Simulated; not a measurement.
A structure relaxed at r2SCAN-D4/def2-SVP, charge -1, singlet:

Cartesian coordinates in Å:
```
O -0.569 2.473 1.269
S 0.488 1.635 1.876
O 1.778 1.601 1.152
O 0.578 1.669 3.349
C -0.168 -0.101 1.571
F 0.776 -1.022 1.890
F -1.247 -0.334 2.364
C -0.649 -0.424 0.140
F -1.778 0.251 -0.132
F -0.954 -1.761 0.104
C 0.346 -0.180 -1.020
F 0.396 1.124 -1.318
F 1.571 -0.637 -0.705
C -0.060 -0.915 -2.328
F 0.668 -0.428 -3.342
F 0.174 -2.226 -2.252
F -1.351 -0.728 -2.619
```

(1) Give its formula, name or SMILES.

(2) Summarise the bond lengths by kind (pairs closer than 1.2 times the sum of covalent radii, bridged metal pairs left out).

Answers

(1) nonaflate, `O=S(=O)([O-])C(F)(F)C(F)(F)C(F)(F)C(F)(F)F`.

(2) 9 × C–F 1.33 to 1.37 Å; 3 × O–S 1.48 Å; 3 × C–C 1.54 to 1.55 Å; 1 × C–S 1.88 Å.

Run time: the r2SCAN-D4/def2-SVP relaxation behind this (17 atoms in its input) took 45 s of wall time on 4 threads of Arm Neoverse V2. The host was shared, and the program was a development build.
